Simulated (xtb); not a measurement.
C4H10BO3, charge -1, singlet, at a GFN2-xTB geometry (a state made from the parent by changing its charge).

xtb was given this input:
```
$ xtb mol.xyz --gfn 1 --chrg -1 --alpb water --json

# file mol.xyz
18

C     -3.26261614    -0.56582763    -0.16694160
C     -2.32174130     0.63244116     0.02188148
O     -1.11347288     0.45950418    -0.63171982
B     -0.00499610    -0.02704256     0.19772690
O     -0.00985833    -0.22043756     1.44745393
O      1.11241867    -0.24184755    -0.72964608
C      2.31449291    -0.60703497    -0.14778705
C      3.28194474     0.57816771    -0.02031026
H     -4.21583913    -0.38898045     0.33242504
H     -3.43824839    -0.73980813    -1.22727908
H     -2.78977802    -1.44760489     0.25682350
H     -2.14822407     0.77225908     1.10092651
H     -2.80881659     1.54089258    -0.37898644
H      2.78439080    -1.38973032    -0.77260667
H      2.13290651    -1.02067232     0.85713264
H      4.22878189     0.25624760     0.41449614
H      2.82827336     1.33137375     0.61819856
H      3.46635318     1.01700560    -0.99952435
```

Question: Predict the partial charges in atom order from GFN1-xTB with ALPB(water) in xtb.

Answer: C1 -0.10, C2 0.23, O3 -0.56, B4 0.62, O5 -0.78, O6 -0.56, C7 0.22, C8 -0.10, H9 0.01, H10 0.02, H11 0.02, H12 0.00, H13 -0.02, H14 -0.02, H15 0.00, H16 0.01, H17 0.02, H18 0.02

Question: What is the computed total energy (GFN1-xTB with ALPB(water))?

Answer: -29.807242 Ha

Question: What HOMO-LUMO gap does GFN1-xTB with ALPB(water) give?

Answer: 7.07 eV
